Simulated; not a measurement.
Question: All-electron atom: At in [Hg] 6p5. Method: non-relativistic Kohn-Sham, LDA (Slater exchange, Perdew-Wang correlation), spin-polarised, spherical densities, point nucleus; open shells are filled with parallel spins first (spin-orbit coupling, left out, can overturn this in heavy ions); relativity is left out, which matters for an element this heavy; computed with a radial shooting solver on a logarithmic mesh with Libxc functionals. Some entries of the table are withheld. Estimate them.

| orbital | occ. | eigenvalue (hartree) | <r^2> (bohr^2) |
|---|---|---|---|
| 1s up | 1 | -3127.390 | 0.0004237 |
| 1s down | 1 | -3127.389 | 0.0004237 |
| 2s up | 1 | -531.8179 | 0.006549 |
| 2s down | 1 | -531.8176 | 0.006549 |
| 2p up | 3 | -513.0439 | 0.004818 |
| 2p down | 3 | -513.0434 | 0.004818 |
| 3s up | 1 | -129.0351 | 0.04003 |
| 3s down | 1 | -129.0347 | 0.04003 |
| 3p up | 3 | -119.9946 | 0.03667 |
| 3p down | 3 | -119.9941 | 0.03667 |
| 3d up | 5 | -103.0600 | 0.02799 |
| 3d down | 5 | -103.0595 | 0.02799 |
| 4s up | 1 | -29.80917 | 0.1864 |
| 4s down | 1 | -29.80844 | 0.1864 |
| 4p up | 3 | -25.77794 | 0.1890 |
| 4p down | 3 | -25.77717 | 0.1890 |
| 4d up | 5 | -18.29485 | 0.1930 |
| 4d down | 5 | -18.29405 | 0.1930 |
| 4f up | 7 | -8.06319 | 0.1983 |
| 4f down | 7 | -8.06235 | 0.1983 |
| 5s up | 1 | -5.45368 | 0.8665 |
| 5s down | 1 | -5.45164 | 0.8662 |
| 5p up | 3 | -4.02749 | 0.9809 |
| 5p down | 3 | -4.02520 | 0.9801 |
| 5d up | 5 | -1.64504 | 1.406 |
| 5d down | 5 | -1.64106 | 1.401 |
| 6s up | 1 | -0.56817 | (1) |
| 6s down | 1 | -0.55080 | (2) |
| 6p up | 3 | -0.26331 | (3) |
| 6p down | 2 | -0.24637 | (4) |

Answer: 
(1) 6s up <r^2> (bohr^2): 5.454
(2) 6s down <r^2> (bohr^2): 5.462
(3) 6p up <r^2> (bohr^2): 8.173
(4) 6p down <r^2> (bohr^2): 8.320

Timing: the calculation behind this needed 9.2 s of wall time on one thread (processor not recorded).
